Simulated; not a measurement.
Start from `CCO[SiH2]C` and change one atom or group to get `C[SiH2][O][GeH2][CH3]`.

PBE0-D4/def2-TZVP geometries, multiplicity 1. Each molecule was computed in one conformer, which needn't be the lowest.

Scalar relativity is left out up to krypton.

| property | `CCO[SiH2]C` |
| --- | --- |
| size of the dipole moment (ωB97M-V/def2-TZVPP) / D | 0.41 |
| LUMO energy (ωB97M-V/def2-TZVPP) / eV | 2.36 |
| LUMO energy (B3LYP/def2-TZVPP) / eV | 0.55 |
| size of the dipole moment (PBE/def2-TZVPP) / D | 0.30 |
| HOMO energy (PBE0/def2-TZVPP) / eV | -7.88 |
| HOMO energy (ωB97M-V/def2-TZVPP) / eV | -10.24 |

What does the change do to each property? (An estimate is asked.)

The calculation gave: 
```
                                          property  `C[SiH2][O][GeH2][CH3]`  shift
size of the dipole moment (ωB97M-V/def2-TZVPP) / D                     1.95   1.54
             LUMO energy (ωB97M-V/def2-TZVPP) / eV                     2.16  -0.20
               LUMO energy (B3LYP/def2-TZVPP) / eV                     0.19  -0.36
    size of the dipole moment (PBE/def2-TZVPP) / D                     1.94   1.64
                HOMO energy (PBE0/def2-TZVPP) / eV                    -8.03  -0.15
             HOMO energy (ωB97M-V/def2-TZVPP) / eV                   -10.32  -0.08
```

With PBE0 the HOMO falls by 0.15 eV and the LUMO falls by 0.39 eV, so the gap narrows by about 0.24 eV. PBE moves the HOMO by -0.23 eV and ωB97M-V by -0.08 eV. Dipoles are sizes alone; their direction can turn.

B3LYP here is the variant with VWN-RPA as its local correlation; programs differ in this.

Positive LUMOs are unbound, so they and the gaps depend on the basis.

Wall times of runs on species here (15 atoms): PBE0-D4/def2-TZVPP single point (2 runs), 6 to 6.5 s each; wB97M-V/def2-TZVPP single point (2 runs), 8.5 to 9.5 s each; PBE0-D4/def2-TZVP relaxation (2 runs), 28 to 85 s each. They ran on one NVIDIA H100 GPU, with 2 threads of AMD EPYC 7R13. The hosts and some GPUs were shared, so the times are rough. The program was a development build.
